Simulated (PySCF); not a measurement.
Bonds (- single, = double, # triple, : aromatic): Si1-Ge2 2.383 Å, Ge2-Cl3 2.189 Å, Ge2-Ge4 2.423 Å. Si1 carries H5, H6, H7; Ge2 carries H8; Ge4 carries H9, H10, H11. Stereochemistry as in [SiH3][Ge@H]([Cl])[GeH3].

How the numbers were obtained: PBE0/pcSseg-1 with gauge-including orbitals, coordinates at the PBE0-D3(BJ)/def2-SVP level, in PySCF 2.14 (no solvent, one computed conformer, non-relativistic Hamiltonian, equivalent nuclei averaged).

Referencing at the same level of theory: TMS for 1H and 29Si; 73Ge vs GeMe4; 35Cl vs HCl.

| atoms | nucleus | count | δ (ppm) |
| --- | --- | --- | --- |
| Cl3 | 35Cl | 1 | -98 |
| Ge2 | 73Ge | 1 | -43 |
| Ge4 | 73Ge | 1 | ? |
| H5/H6/H7 | 1H | 3 | ? |
| H8 | 1H | 1 | 5.60 |
| H9/H10/H11 | 1H | 3 | 3.86 |
| Si1 | 29Si | 1 | -90.7 |

Q: Fill in the missing shifts.

A: 
- H5/H6/H7: 3.88 ppm, hydrogen on a silicon bonded to Ge
- Ge4: -304 ppm, germanium bonded to Ge, 3 H

Relativistic effects, spin–orbit coupling among them, are left out; they matter for Ge and for the light atoms bonded to it.

Run time: the PBE0/pcSseg-1 NMR shielding run behind this (11 atoms in its input) took 33 s (wall time) on one thread of Arm Neoverse N1, with a peak memory of 1.1 GiB. The host was shared with other jobs.
